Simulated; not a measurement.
Polarisabilities and homonuclear dispersion coefficients (atomic units). All-electron calculation, scalar-relativistic Kohn-Sham, PBE, spin-polarised, spherical densities, finite nucleus; open shells are filled with parallel spins first (spin-orbit coupling, left out, can overturn this in heavy ions); Fermi nuclear charge, rms radius of each element as measured or else 0.836 A^(1/3) + 0.57 fm. Program: a radial shooting solver on a logarithmic mesh with Libxc functionals. Response by self-consistent Sternheimer equations with the Hartree and adiabatic LDA kernel, the relativistic mass of each level held fixed and spin-orbit coupling left out. For heavy and open-shell atoms this level of theory can miss by tens of per cent. "Uncoupled" leaves out the induced potential. Quadrupole and octupole values are given only where no p, d or f shell is open.

| species | configuration | alpha1 (bohr^3) | alpha1, uncoupled | alpha2 (bohr^5) | alpha3 (bohr^7) | C6 | C8 | recommended alpha1 |
|---|---|---|---|---|---|---|---|---|
| Zr | [Kr] 4d2 5s2 | 115.9 | 235.7 | - | - | 1589 | - | 112 +/- 13 |
| Zr+ | [Kr] 4d2 5s1 | 55.05 | 83.42 | - | - | 461.9 | - | - |
| Zr2+ | [Kr] 4d2 | 12.86 | 17.04 | - | - | 62.88 | - | - |
| Zr3+ | [Kr] 4d1 | 5.726 | 8.190 | - | - | 23.62 | - | - |
| Zr4+ | [Kr] | 2.986 | 4.742 | 5.937 | 24.36 | 10.75 | 122.9 | - |
| Zr5+ | [Ar] 3d10 4s2 4p5 | 2.457 | 3.904 | - | - | 7.564 | - | - |
| Zr6+ | [Ar] 3d10 4s2 4p4 | 2.052 | 3.260 | - | - | 5.361 | - | - |

Recommended values: Schwerdtfeger and Nagle, table of static dipole polarisabilities (2023 update), measured or computed.

Time and hardware: 7 timed runs behind this took 0.79 to 3.9 s of wall time each (median 0.93 s), on one thread (processor not recorded).
